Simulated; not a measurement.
Calculated with an electronic-structure code (gas phase, PBE0-D4/def2-TZVP geometries, no zero-point term in ΔE). CCSD(T)/CBS adds triple-zeta CCSD(T) − MP2 to the extrapolated MP2 energy (def2 sets, frozen cores). This one scheme is used for every species. DFT in def2-TZVPP. HSE06 is defined as in plane-wave codes.

Reaction (hydrogenolysis of the Si–F bond): `O=C1O[Si]1(F)F` + H₂ → `O=C1O[SiH]1F` + H–F

| level | ΔE (kcal/mol) | difference from CCSD(T)/CBS |
| --- | --- | --- |
| PBE-D4 | 27.7 | -0.9 |
| BLYP-D4 | 29.9 | 1.3 |
| r2SCAN-D4 | 31.2 | 2.6 |
| B97M-V | 31.5 | 2.9 |
| HSE06-D4 | 27.1 | -1.5 |
| CAM-B3LYP-D4 | 29.6 | 1.0 |
| PBE-QIDH | 28.1 | -0.5 |
| LC-ωPBE | 27.5 | -1.1 |
| HF/def2-SVP | 22.5 | -6.1 |
| HF/def2-QZVPP | 28.6 | 0.0 |
| CCSD(T)/CBS | 28.6 | 0 |

Q: What do rigid-rotor, harmonic-oscillator terms from PBE0-D4/def2-TZVP frequencies (298.15 K, 1 bar) make of the CCSD(T)/CBS value? (Best estimate.)

A: The calculation gave: ΔZPE = +2.9 kcal/mol, ΔH = +31.0 kcal/mol, ΔS = 23 J/(mol·K), ΔG = +29.4 kcal/mol.

Largest T1 diagnostic among the species: 0.017.

From r2SCAN to r2SCAN0 (25 % exact exchange), in def2-TZVPP and without D4, ΔE moves by −1.2 kcal/mol. The D4 term adds +0.7 kcal/mol with B3LYP and +0.4 kcal/mol with PBE0; it sums over pairs of atoms, weighted by their polarisabilities, and B3LYP, whose exchange is more repulsive, gets the larger term. In def2-TZVPP, CCSD(T) changes the Hartree–Fock value by +0.7 kcal/mol (the triples alone add +0.5 kcal/mol) and MP2 changes it by +1.7 kcal/mol.

B3LYP here is the variant with VWN-RPA as its local correlation; programs differ in this.

CCSD(T)/CBS has its own doubt, a few kJ/mol and more with outer-core shells, so smaller differences from it don't rank the levels.

Wall-clock times of runs on species here (2 to 6 atoms): CCSD(T)/def2-QZVPP single point (2 runs), 0.15 to 0.75 s each; PBE0-D4/def2-TZVPP single point (4 runs), 0.05 to 3.3 s each; CAM-B3LYP-D4/def2-TZVPP single point (4 runs), 0.1 to 3.9 s each; LC-wPBE/def2-TZVPP single point (2 runs), 2.5 to 3 s each; MP2/def2-QZVPP single point (2 runs), 15 to 19 s each; PBE0-D4/def2-TZVP vibrational analysis (4 runs), 0.15 s to 2 min each. They ran on 2 threads of Arm Neoverse V1 (where recorded). Some hosts were shared, so the times are rough. The program was a development build.
